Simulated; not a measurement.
C4H14Si4, a cluster cut from wurtzite SiC (hydrogen-capped). The state is a triplet with charge 0. Geometry PBE-D4/def2-SVP, that of the neutral singlet; atoms count from 1.

```xyz
22

Si    0.984   -1.770   -0.106
C     1.284   -0.660    1.417
Si    0.461    0.780   -1.815
C    -0.251   -0.894   -1.258
C     0.754    1.858   -0.267
Si    0.264    0.937    1.318
Si   -1.899   -0.623   -0.346
C    -1.570    0.465    1.188
H     2.279   -2.019   -0.840
H     0.427   -3.106    0.319
H     2.363   -0.406    1.493
H     1.021   -1.212    2.344
H     1.756    0.562   -2.558
H    -0.505    1.459   -2.754
H    -0.430   -1.531   -2.153
H     1.824    2.152   -0.210
H     0.169    2.799   -0.346
H     0.506    1.801    2.533
H    -2.481   -1.952    0.066
H    -2.887    0.051   -1.266
H    -1.880   -0.076    2.107
H    -2.189    1.386    1.137
```

At PBE0-D4/def2-TZVP a singlet of charge 0 lies 6.75 eV below the triplet at the same geometry.

(1) Estimate the Mulliken populations from the PBE0/def2-TZVP orbitals of the program.

(2) Where does the spin sit?

(3) And the Mayer bond orders between bonded heavy atoms (over 0.3)?

## Answers

(1) 
```json
{"atom": "Si1", "charge (e)": "-0.07", "spin (α − β)": "0.40"}
{"atom": "C2", "charge (e)": "-0.42", "spin (α − β)": "0.03"}
{"atom": "Si3", "charge (e)": "-0.06", "spin (α − β)": "0.39"}
{"atom": "C4", "charge (e)": "0.16", "spin (α − β)": "-0.01"}
{"atom": "C5", "charge (e)": "-0.42", "spin (α − β)": "0.02"}
{"atom": "Si6", "charge (e)": "0.29", "spin (α − β)": "0.01"}
{"atom": "Si7", "charge (e)": "-0.16", "spin (α − β)": "0.61"}
{"atom": "C8", "charge (e)": "-0.41", "spin (α − β)": "0.10"}
{"atom": "H9", "charge (e)": "0.04", "spin (α − β)": "0.09"}
{"atom": "H10", "charge (e)": "0.00", "spin (α − β)": "0.00"}
{"atom": "H11", "charge (e)": "0.15", "spin (α − β)": "0.02"}
{"atom": "H12", "charge (e)": "0.14", "spin (α − β)": "0.01"}
{"atom": "H13", "charge (e)": "0.04", "spin (α − β)": "0.09"}
{"atom": "H14", "charge (e)": "0.00", "spin (α − β)": "0.00"}
{"atom": "H15", "charge (e)": "0.05", "spin (α − β)": "0.10"}
{"atom": "H16", "charge (e)": "0.15", "spin (α − β)": "0.02"}
{"atom": "H17", "charge (e)": "0.14", "spin (α − β)": "0.01"}
{"atom": "H18", "charge (e)": "-0.03", "spin (α − β)": "0.02"}
{"atom": "H19", "charge (e)": "0.04", "spin (α − β)": "0.04"}
{"atom": "H20", "charge (e)": "0.04", "spin (α − β)": "0.04"}
{"atom": "H21", "charge (e)": "0.16", "spin (α − β)": "0.01"}
{"atom": "H22", "charge (e)": "0.16", "spin (α − β)": "0.01"}
```
Mulliken values and Mayer orders depend strongly on the basis.

(2) Summed by element: Si 1.41, C 0.13, H 0.45, of 2 unpaired in all. Largest on single atoms: Si7 0.61, Si1 0.40, Si3 0.39.

(3) Si1–C2 1.02 (1.91 Å); Si1–C4 0.46 (1.90 Å); C2–Si6 0.95 (1.90 Å); Si3–C4 0.48 (1.90 Å); Si3–C5 1.01 (1.91 Å); C5–Si6 0.96 (1.90 Å); Si6–C8 0.86 (1.90 Å); Si7–C8 1.05 (1.91 Å). Values over 0.3 also appear between atoms too far apart for a bond (Si1–Si3 0.30 at 3.11 Å; Si1–Si7 0.38 at 3.11 Å; Si3–Si7 0.38 at 3.11 Å); they arise where an orbital or an unpaired electron spreads over both atoms.
